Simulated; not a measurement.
`F[CH2][ZnH]` → `[CH2]` (triplet) + `[F][ZnH]` at 298.15 K and 1 bar (formal loss of a carbene).

Calculated with an electronic-structure code (gas phase, PBE0-D4/def2-TZVP geometries, no zero-point term in ΔE). CCSD(T)/CBS adds triple-zeta CCSD(T) − MP2 to the extrapolated MP2 energy (def2 sets, frozen cores). This one scheme is used for every species. Triplets are unrestricted, without spin–orbit coupling. Scalar relativity is left out up to krypton.

```json
{"species": "`F[CH2][ZnH]`", "CCSD(T)/CBS energy (Eh)": "-1917.98456", "H − E (kJ/mol)": "105.5", "S (J/(mol·K))": "287.7"}
{"species": "`[CH2]` (triplet)", "CCSD(T)/CBS energy (Eh)": "-39.09499", "H − E (kJ/mol)": "55.4", "S (J/(mol·K))": "195.3"}
{"species": "`[F][ZnH]`", "CCSD(T)/CBS energy (Eh)": "-1878.79355", "H − E (kJ/mol)": "32.0", "S (J/(mol·K))": "233.4"}
```

H − E and S are ideal-gas, rigid-rotor, harmonic terms from PBE0-D4/def2-TZVP, with the whole ground term of open shells counted as degenerate. 1 Eh = 2625.50 kJ/mol, R = 8.31446 J/(mol·K).

Q: By hand: ΔE, ΔH, ΔS and ΔG.

A: ΔE = (-39.09499) + (-1878.79355) − (-1917.98456) = 0.09602 Eh = 252.1 kJ/mol. Δ(H − E) = 55.4 + 32.0 − 105.5 = -18.1, so ΔH = 234.0 kJ/mol. ΔS = 195.3 + 233.4 − 287.7 = 141.0 J/(mol·K). ΔG = 234.0 − 298.15 × (141.0)/1000 = 192.0 kJ/mol.

Q: By hand: the equilibrium constant, and the temperature at which ΔG would vanish if ΔH and ΔS stayed fixed.

A: log₁₀ K = −ΔG/(RT ln 10) = -33.6. ΔG = 0 at ΔH/ΔS = 1660 K.

The number of gas molecules changes by +1, which sets the sign of ΔS. A doubt of 5 kJ/mol in ΔE shifts log₁₀ K by 0.9 here. A triplet takes part, so the spin changes. These are equilibria of isolated gas molecules and say nothing of rates. Largest T1 diagnostic: 0.018 (customary marks: 0.02 for closed shells, 0.045 for open ones).

Wall times of runs on species here (3 to 6 atoms): PBE0-D4/def2-TZVP relaxation (3 runs), 2.4 to 21 s each; PBE0-D4/def2-TZVP vibrational analysis (3 runs), 1.9 to 54 s each. They ran on 2 threads of AMD EPYC 7R13 or Intel Xeon Platinum 8175M. The hosts were shared, and the program was a development build.
